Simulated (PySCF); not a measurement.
# From a computed spectrum to the compound

A species of 33 atoms with charge -1 has these harmonic modes (PBE, small Gaussian bases with core potentials, PySCF 2.14.0):

```tsv
cm⁻¹	km/mol	symmetry
26	0.0	a1
53	2.6	e1
53	2.6	e1
167	4.3	e1
167	4.3	e1
173	0.0	a1
180	0.0	e1
180	0.0	e1
226	129.1	a2
232	0.0	e2
232	0.0	e2
253	0.0	e2
253	0.0	e2
343	0.0	e2
343	0.0	e2
357	0.0	e2
357	0.0	e2
505	0.0	e3
505	0.0	e3
517	0.0	e3
517	0.0	e3
571	0.0	b1
578	0.0	b2
663	328.4	a2
676	0.0	a1
718	0.0	e1
718	0.0	e1
728	5.3	e1
728	5.3	e1
745	15.1	a2
748	0.0	e3
748	0.0	e3
748	0.0	a1
751	0.0	e3
751	0.0	e3
774	0.0	e2
774	0.0	e2
793	0.0	e2
793	0.0	e2
865	0.0	e3
865	0.0	e3
868	0.0	e3
868	0.0	e3
894	0.1	e1
894	0.1	e1
895	0.0	b1
897	0.0	b2
897	42.0	e1
897	42.0	e1
959	0.0	b1
960	0.0	b2
1159	0.0	e2
1159	0.0	e2
1162	0.0	e2
1162	0.0	e2
1262	0.0	b2
1262	0.0	b1
1274	0.0	e3
1274	0.0	e3
1274	0.0	e3
1274	0.0	e3
1343	0.0	a1
1343	0.0	a2
1395	6.0	e1
1395	6.0	e1
1396	0.1	e1
1396	0.1	e1
1480	0.0	e2
1480	0.0	e2
1484	0.0	e2
1484	0.0	e2
1499	0.0	e3
1499	0.0	e3
1501	0.0	e3
1501	0.0	e3
1606	0.0	b2
1614	0.0	b1
3055	0.0	b1
3055	0.0	b2
3059	0.0	e3
3059	0.0	e3
3060	0.0	e3
3060	0.0	e3
3072	0.0	e2
3072	0.0	e2
3073	0.0	e2
3073	0.0	e2
3088	3.5	e1
3088	3.5	e1
3089	147.9	e1
3089	147.9	e1
3097	12.6	a2
3098	0.0	a1
```

Question: Which species is it, and in which structure?

Answer: [La(COT)2]− (singlet):
```xyz
33

La    0.0000    0.0000    0.0000
C     1.7969    0.4832    2.1421
C     0.9290    1.6123    2.1421
C    -0.4832    1.7969    2.1421
C    -1.6123    0.9290    2.1421
C    -1.7969   -0.4832    2.1421
C    -0.9290   -1.6123    2.1421
C     0.4832   -1.7969    2.1421
C     1.6123   -0.9290    2.1421
H     2.8599    0.7689    2.0651
H     1.4786    2.5660    2.0651
H    -0.7689    2.8599    2.0651
H    -2.5660    1.4786    2.0651
H    -2.8599   -0.7689    2.0651
H    -1.4786   -2.5660    2.0651
H     0.7689   -2.8599    2.0651
H     2.5660   -1.4786    2.0651
C     1.7969   -0.4832   -2.1421
C     0.9290   -1.6123   -2.1421
C    -0.4832   -1.7969   -2.1421
C    -1.6123   -0.9290   -2.1421
C    -1.7969    0.4832   -2.1421
C    -0.9290    1.6123   -2.1421
C     0.4832    1.7969   -2.1421
C     1.6123    0.9290   -2.1421
H     2.8599   -0.7689   -2.0651
H     1.4786   -2.5660   -2.0651
H    -0.7689   -2.8599   -2.0651
H    -2.5660   -1.4786   -2.0651
H    -2.8599    0.7689   -2.0651
H    -1.4786    2.5660   -2.0651
H     0.7689    2.8599   -2.0651
H     2.5660    1.4786   -2.0651
```
Ideal gas at 298.15 K and 1 bar: S = 509.9 J/(mol K), Cp = 280.3 J/(mol K), H − H(0 K) = 44.6 kJ/mol (rigid rotor, harmonic modes, spin degeneracy alone; the modes under 60 cm⁻¹ make these uncertain). 
 The answer isn't unique; the calculation gave this one.

Timing: the PySCF run behind this (33 atoms in its input) took 8.5 min on 8 threads of Arm Neoverse N1. The host was shared with other jobs.
